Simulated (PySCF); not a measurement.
**Electron correlation in Sg(74+) (seaborgium, charge +74)**

[Ar] 3d10 4s2 4p2, high-spin 3P determinant. All numbers are calculated (PySCF 2.14, the spin-free X2C one-electron Hamiltonian (Gaussian nucleus), in an uncontracted even-tempered set (17 s from 14 bohr⁻², ratio 2.5; 14 p from 18 bohr⁻², ratio 2.5; 7 d from 32 bohr⁻², ratio 2.5; 4 f from 83 bohr⁻², ratio 2.7; 4 g from 120 bohr⁻², ratio 2.7)). Frozen: [Ne]; 22 electrons correlated; the 26 highest virtual orbitals of each spin left out.

MP2 pair energies summed by pair of shells (mhartree):

| pair | energy | share (%) |
| --- | --- | --- |
| 3d-3d | -427.90 | 38.2 |
| 3p-3d | -220.60 | 19.7 |
| 3d-4s | -96.10 | 8.6 |
| 3d-4p | -76.16 | 6.8 |
| 3p-3p | -65.04 | 5.8 |
| 4s-4p | -57.83 | 5.2 |
| 3s-3d | -47.26 | 4.2 |
| 3p-4s | -31.26 | 2.8 |
| 3s-3p | -28.25 | 2.5 |
| 3p-4p | -23.12 | 2.1 |
| 4s-4s | -21.25 | 1.9 |
| 4p-4p | -11.47 | 1.0 |
| 3s-3s | -4.93 | 0.4 |
| 3s-4s | -4.26 | 0.4 |
| 3s-4p | -3.82 | 0.3 |

Total MP2 correlation energy: -1119.3 mhartree.

At this charge the one-electron X2C treatment keeps the bare 1/r₁₂, with no two-electron picture change or Breit term. The effect here is smaller than on the frozen 1s shell; and a scalar Hamiltonian misses the large spin-orbit splitting of the p shells, which matters for ns² → np² pairs.

Spin-orbit coupling is strong in this species, so the high-spin LS determinant is a model state.
